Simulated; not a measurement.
Results of a calculation; reference values are marked as such.
Question: The mean radii <r> (bohr) of the occupied orbitals of an atom or ion are listed with their occupations. Level of theory: non-relativistic Kohn-Sham, PBE, spin-unpolarised, spherical densities, point nucleus (a radial shooting solver on a logarithmic mesh with Libxc functionals).

orbital  occ.      <r>
1s          2  0.01481
2s          2  0.06176
2p          6  0.05202
3s          2   0.1525
3p          6   0.1443
3d         10   0.1245
4s          2   0.3195
4p          6   0.3173
4d         10   0.3100
4f         14   0.2905
5s          2   0.6420
5p          6   0.6632
5d         10   0.7191
6s          2    1.448
6p          6    1.613
5f         13   0.9403

Name the element and its charge.

Answer: Z = 102, nobelium, charge +3: No3+ in [Rn] 5f13. The 1s radius gives Z: for a bare nucleus <r> = 1.5/Z, 0.01471 bohr for Z = 102, and screening makes it slightly larger (0.01481 here). The occupations add up to 99, and the charge is Z minus that.

The run behind this took 0.21 s on one thread (processor not recorded).
